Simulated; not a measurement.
# Ligand exchange: GaH2(SH) + C3H4S → GaH(SH)2 + C3H4

Species: GaH2(SH), singlet; C3H4S (2-propyne-1-thiol) `C#CCS`, singlet; GaH(SH)2, singlet; C3H4 (propyne) `C#CC`, singlet. The partners trade H for SH: Ga–H and C–SH bonds give way to Ga–SH and C–H.

Shapes, held fixed at every level: PBE0-D4/def2-TZVP. Flexible molecules stand in one conformer, not always the lowest. Programs: an electronic-structure code. The zero-point and thermal change to 298 K, harmonic and unscaled (PBE0-D4/def2-TZVP), is +8.4 kJ/mol.

| level | kind | ΔH(298 K) (kJ/mol) | less CCSD(T)/def2-TZVPP |
| --- | --- | --- | --- |
| HF/def2-SVP | Hartree–Fock | -160.1 | -8.1 |
| SPW92/def2-TZVPP | LDA | -147.2 | +4.8 |
| r2SCAN-D4/def2-TZVPP | meta-GGA | -156.2 | -4.2 |
| B3LYP-D4/def2-TZVPP | global hybrid | -151.0 | +1.0 |
| r2SCAN0-D4/def2-TZVPP | global hybrid | -157.4 | -5.4 |
| B2PLYP/def2-TZVPP | double hybrid | -152.7 | -0.7 |
| CCSD/def2-SVP | coupled cluster or CI | -154.2 | -2.2 |
| CCSD(T)/def2-TZVPP | coupled cluster or CI | -152.0 | 0.0 |

The highest level, CCSD(T)/def2-TZVPP, gives ΔH(298 K) = -152.0 kJ/mol; the levels span -160.1 to -147.2. The column of differences is taken from that level and isn't an error. No measured value is set beside it here. Relativity is left out for Ga. Outer-core shells of Ga are correlated, in sets that cover them unevenly.

Run times: 32 timed runs behind this (inputs of 5 to 8 atoms) took 0.4 s to 2.6 min of wall time each (median 4.2 s), on 2 to 4 threads of AMD EPYC 7R13 or Arm Neoverse V1 (where recorded), plus one NVIDIA H100 GPU for 2 of the runs. Some hosts and some GPUs were shared with other jobs. The program was a development build.
